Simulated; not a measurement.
Species: Cs3+. Configuration: [Kr] 4d10 5s1 5p(1/2: 2, 3/2: 3) (not the ground configuration).

All-electron calculation, Dirac Kohn-Sham, BLYP, spin-unpolarised, spherical densities, finite nucleus; Fermi nuclear charge, rms radius 4.8041 fm. Program: a radial shooting solver on a logarithmic mesh with Libxc functionals.

Energy parts (hartree):
| part | energy |
|---|---|
| total | -7787.9190 |
| kinetic | 8293.2925 |
| electron-nucleus | -18878.4724 |
| Hartree | 2989.6702 |
| exchange-correlation | -192.4093 |

Orbitals (lengths in bohr, moments of r in powers of bohr; r(90%) holds 90 % of the orbital's charge):
orbital  occ.  eigenvalue (hartree)      <r^4>  r(90%)  small-component weight
1s1/2       2             -1315.810  2.246e-06  0.0470                4.12e-02
2s1/2       2             -207.2928  0.0003768   0.173                8.86e-03
2p1/2       2             -195.1067  0.0002391   0.154                8.90e-03
2p3/2       4             -182.1550  0.0002912   0.162                8.41e-03
3s1/2       2             -43.99086    0.01585   0.439                2.66e-03
3p1/2       2             -38.89753    0.01496   0.434                2.60e-03
3p3/2       4             -36.41594    0.01740   0.451                2.47e-03
3d3/2       4             -27.45831    0.01380   0.426                2.35e-03
3d5/2       6             -26.93134    0.01447   0.431                2.31e-03
4s1/2       2              -9.21041     0.4333   0.999                7.91e-04
4p1/2       2              -7.38149     0.5244    1.05                7.27e-04
4p3/2       4              -6.87308     0.6087    1.09                6.85e-04
4d3/2       4              -3.89588      1.048    1.25                5.45e-04
4d5/2       6              -3.81116      1.100    1.27                5.34e-04
5s1/2       1              -2.00181      14.01    2.38                1.72e-04
5p1/2       2              -1.51797      22.64    2.69                1.38e-04
5p3/2       3              -1.44341      26.16    2.79                1.29e-04

The highest occupied level is 5p3/2 at -39.277 eV. Summed over all electrons, <r^2> = 38.20 bohr^2, which gives a Langevin (diamagnetic) susceptibility term of -30.3 x 10^-6 cm^3/mol. The electron density at the nucleus is 2.962e+05 e/bohr^3.

The run behind this took 0.14 s of wall time on one thread (processor not recorded).
